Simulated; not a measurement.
Results of a calculation; reference values are marked as such.
Species: Tb2+. Configuration: [Xe] 4f9.

Code: a radial shooting solver on a logarithmic mesh with Libxc functionals. Model: scalar-relativistic Kohn-Sham, SCAN, spin-polarised, spherical densities, finite nucleus; open shells are filled with parallel spins first (spin-orbit coupling, left out, can overturn this in heavy ions); meta-GGA in the generalised Kohn-Sham scheme; Fermi nuclear charge, rms radius 5.06 fm.

Energy parts (eV):
part                      energy
total                 -318628.38
kinetic                342906.87
electron-nucleus      -777781.68
Hartree                123238.15
exchange-correlation    -6991.72

Orbitals (lengths in bohr, moments of r in powers of bohr):
| orbital | occ. | eigenvalue (eV) | <r^4> |
|---|---|---|---|
| 1s up | 1 | -51941.10 | 1.064e-06 |
| 1s down | 1 | -51941.10 | 1.064e-06 |
| 2s up | 1 | -8643.771 | 0.0001681 |
| 2s down | 1 | -8643.686 | 0.0001680 |
| 2p up | 3 | -7678.117 | 0.0001263 |
| 2p down | 3 | -7678.055 | 0.0001263 |
| 3s up | 1 | -1938.053 | 0.006443 |
| 3s down | 1 | -1935.811 | 0.006420 |
| 3p up | 3 | -1638.124 | 0.006789 |
| 3p down | 3 | -1635.809 | 0.006761 |
| 3d up | 5 | -1247.380 | 0.005424 |
| 3d down | 5 | -1245.498 | 0.005392 |
| 4s up | 1 | -400.7797 | 0.1587 |
| 4s down | 1 | -395.6425 | 0.1594 |
| 4p up | 3 | -301.5548 | 0.2088 |
| 4p down | 3 | -296.4139 | 0.2104 |
| 4d up | 5 | -165.1424 | 0.3320 |
| 4d down | 5 | -159.9025 | 0.3394 |
| 5s up | 1 | -62.8186 | 5.677 |
| 5s down | 1 | -61.5041 | 6.130 |
| 5p up | 3 | -39.5001 | 11.58 |
| 5p down | 3 | -38.5517 | 12.21 |
| 4f up | 7 | -18.4936 | 3.080 |
| 4f down | 2 | -13.5987 | 5.219 |

The highest occupied level is 4f down at -13.599 eV. The electron density at the nucleus is 7.2e+05 e/bohr^3 (large components only). The density falls to 0.001 e/bohr^3 at r = 3.41 bohr.

Cost: the run behind this needed 0.27 s of wall time on one thread (processor not recorded).
